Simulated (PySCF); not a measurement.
# Md⁸⁴⁺: fine-structure interval

Md⁸⁴⁺ [Ne] 3s2 3p5 [3p1/2^2 3p3/2^3, M_J = 3/2] → Md⁸⁴⁺ [Ne] 3s2 3p5 [3p1/2^1 3p3/2^4, M_J = 1/2], as a difference of total energies. Computed with PySCF 2.14 in an uncontracted even-tempered set (17 s from 36 bohr⁻², ratio 2.4; 15 p from 47 bohr⁻², ratio 2.4; 4 d from 160 bohr⁻², ratio 2.6; 4 f from 240 bohr⁻², ratio 2.6), with the two-component X2C-1e Hamiltonian. Correlated levels: 1s2 frozen; the 48 highest virtual spinors dropped. "Screened" scales the spin-orbit matrix elements by Boettger's factors to mimic the two-electron term; Breit and QED terms are absent.

```json
{"method": "GHF (screened spin-orbit)", "fine-structure interval (cm⁻¹)": "13485000"}
{"method": "GMP2 (screened spin-orbit)", "fine-structure interval (cm⁻¹)": "13484000"}
{"method": "GHF (bare spin-orbit)", "fine-structure interval (cm⁻¹)": "13833000"}
```
